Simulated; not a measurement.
Task: Valence configurations of the radon ion Rn+. All-electron calculation, Dirac Kohn-Sham, BLYP, spin-unpolarised, spherical densities, finite nucleus; open shells fill j = l - 1/2 first; Fermi nuclear charge, rms radius 5.6915 fm. Program: a radial shooting solver on a logarithmic mesh with Libxc functionals. Order these by energy: [Xe] 4f14 5d10 6s1 6p6; [Xe] 4f14 5d9.5 6s2 6p5.5; [Xe] 4f14 5d9 6s2 6p6; [Hg] 6p5; [Xe] 4f13 5d10 6s2 6p6; [Xe] 4f14 5d10 6s1.5 6p5.5.

Result: From the lowest, in eV above it: [Hg] 6p5 0.000; [Xe] 4f14 5d10 6s1.5 6p5.5 7.877; [Xe] 4f14 5d10 6s1 6p6 15.851; [Xe] 4f14 5d9.5 6s2 6p5.5 19.699; [Xe] 4f14 5d9 6s2 6p6 40.348; [Xe] 4f13 5d10 6s2 6p6 217.44. NIST lists [Hg] 6p5 as the ground configuration; this level of theory agrees among the configurations tried. The energies are those of spherical spin-averaged densities, not of single terms.

Time and hardware: 6 timed runs behind this needed 0.19 s of wall time each, on one thread (processor not recorded).
